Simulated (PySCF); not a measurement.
Ga(F)2(OMe) (CH3F2GaO), SMILES [F][Ga]([F])[O]C.

The structure is a stationary point at r2SCAN-D4/def2-SVP. The structure was generated by enumeration; whether it is a known compound was not checked. The values are those of a single conformer.

Two levels are set side by side: PBE/def2-TZVP (PySCF) and ωB97X/def2-TZVP (PySCF). Same geometry, gas phase. Differences are taken from unrounded values.

| quantity | ωB97X | PBE | PBE minus ωB97X |
|---|---|---|---|
| orbital gap (eV) | 11.58 | 4.43 | -7.15 |
| highest occupied level (eV) | -11.21 | -7.15 | 4.06 |
| lowest empty level (eV) | 0.37 | -2.72 | -3.09 |
| dipole moment (D) | 2.18 | 2.14 | -0.03 |
| mean polarisability (bohr³) | 38.0 | 41.6 | 3.6 |

Without exact exchange PBE keeps part of each electron's self-repulsion, which lifts occupied levels and narrows the gap. PBE's more diffuse valence density responds more strongly to a field. Differences between two approximate levels are no errors against the true value.

Rough cost on one machine, each run with all the roots and properties that it gave: ωB97X against PBE within a factor of 2.
